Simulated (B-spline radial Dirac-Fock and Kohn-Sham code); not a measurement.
**Core-hole lifetimes of V⁺**

System: V⁺ in the configuration [Ar] 3d4, inside a Watson sphere of charge -1 and radius 2.7 Å (a model of the Madelung potential; inside it an electron's potential energy is raised by 5.3 eV).

Method: a relativistic independent-particle model: LDA orbitals of the hole state, radiative multipoles to third order, Auger rates from the Coulomb interaction with a continuum orbital, Dirac-Fock energies. Computed with a B-spline atomic structure program.

Partial widths are in eV. Coster-Kronig decay leaves a hole in the same principal shell; its rates are the weakest part of the model, often 1.5 to 2.5 times too large and more for N holes. Holes without an open Auger channel, or with an unreliable SCF state, are not listed.

```tsv
hole	radiative	Auger	Coster-Kronig	total	fluorescence yield	lifetime (fs)
K	0.238	0.703	0	0.941	0.253	0.699
L1	0.00147	0.222	5.81	6.04	0.000244	0.109
L2	0.000691	0.290	0	0.290	0.00238	2.27
L3	0.000688	0.293	0	0.294	0.00234	2.24
M1	2.07e-05	0	2.28	2.28	9.07e-06	0.288
M2	1.49e-05	0	0.629	0.629	2.37e-05	1.05
M3	1.44e-05	0	0.617	0.617	2.33e-05	1.07
```
